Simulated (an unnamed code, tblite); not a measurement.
Forces on Cu(acnac)(C2H4) (C₇H₁₂CuNO) at its r2SCAN-D4/def2-SVP geometry. Charge 0, multiplicity 1.

The xTB rows come from tblite. The restricted singlet is unstable towards broken spin symmetry in Hartree–Fock (as tested in another run); at r2SCAN-D4/def2-TZVP this wasn't settled.

GFN1-xTB (tblite), largest force 1.02 eV/Å:

```xyz
22
positions Å, forces eV/Å
Cu    0.650   -1.268   -0.482   -0.256   -0.247    0.064
O    -1.099   -1.037    0.274   -0.255    0.603    0.202
C    -1.549    0.101    0.637    0.280    0.209   -0.096
C    -2.950    0.104    1.213   -0.364    0.167    0.181
C    -0.868    1.328    0.551   -0.073   -0.279   -0.004
C     0.444    1.526    0.059   -0.010   -0.372   -0.011
C     0.994    2.932    0.110    0.148    0.296    0.014
N     1.209    0.554   -0.408   -0.143    0.992    0.201
H    -2.942    0.462    2.255    0.061   -0.155   -0.328
H    -3.608    0.779    0.644    0.242   -0.243    0.122
H    -3.361   -0.913    1.184    0.117    0.284    0.005
H    -1.401    2.214    0.906    0.160   -0.250   -0.091
H     0.227    3.671   -0.166    0.191   -0.260    0.043
H     1.858    3.054   -0.560   -0.259   -0.081    0.196
H     1.321    3.172    1.136   -0.098   -0.148   -0.317
H     2.120    0.888   -0.716   -0.150    0.203    0.103
C     0.875   -3.199   -0.900    0.221    0.010   -0.088
C     2.023   -2.481   -1.247   -0.055   -0.286   -0.025
H     0.821   -3.757    0.043    0.120    0.059   -0.430
H     0.128   -3.470   -1.655    0.386   -0.052    0.225
H     2.208   -2.186   -2.287    0.008   -0.284    0.357
H     2.901   -2.473   -0.590   -0.271   -0.167   -0.326
```

GFN2-xTB (tblite), largest force 0.63 eV/Å:

```
Cu -0.147 0.014 0.060
O -0.018 0.298 0.055
C 0.570 0.069 -0.235
C -0.287 0.159 0.146
C 0.124 -0.195 -0.071
C -0.258 -0.409 0.081
C 0.031 0.268 0.031
N -0.254 0.549 0.172
H 0.066 -0.167 -0.386
H 0.288 -0.274 0.153
H 0.149 0.342 0.005
H 0.237 -0.377 -0.141
H 0.249 -0.309 0.073
H -0.300 -0.080 0.224
H -0.120 -0.155 -0.361
H -0.086 -0.117 0.030
C 0.123 0.506 0.035
C -0.430 0.082 0.189
H 0.126 0.154 -0.490
H 0.444 0.022 0.288
H -0.074 -0.264 0.513
H -0.434 -0.114 -0.370
```

r2SCAN-D4/def2-TZVP (unnamed code), largest force 0.36 eV/Å:

```
Cu 0.099 -0.079 -0.052
O -0.006 0.033 0.010
C 0.106 0.344 0.011
C -0.178 -0.024 0.066
C 0.020 -0.057 -0.019
C -0.140 -0.064 0.052
C 0.064 0.196 0.015
N 0.013 0.177 0.024
H 0.012 -0.096 -0.265
H 0.178 -0.172 0.137
H 0.100 0.271 0.010
H 0.158 -0.268 -0.105
H 0.188 -0.202 0.070
H -0.224 -0.045 0.171
H -0.081 -0.077 -0.259
H -0.230 -0.060 0.081
C -0.059 -0.046 0.015
C 0.066 -0.011 -0.027
H 0.028 0.188 -0.299
H 0.247 0.096 0.236
H -0.070 -0.098 0.334
H -0.290 -0.007 -0.205
```

Wall-clock times with 22 atoms in the input: r2SCAN-D4/def2-TZVP single point in the unnamed code, 23 s on 4 threads, on Arm Neoverse V1. The times give a sense of scale. The hosts were shared with other jobs. The unnamed code was a development build.
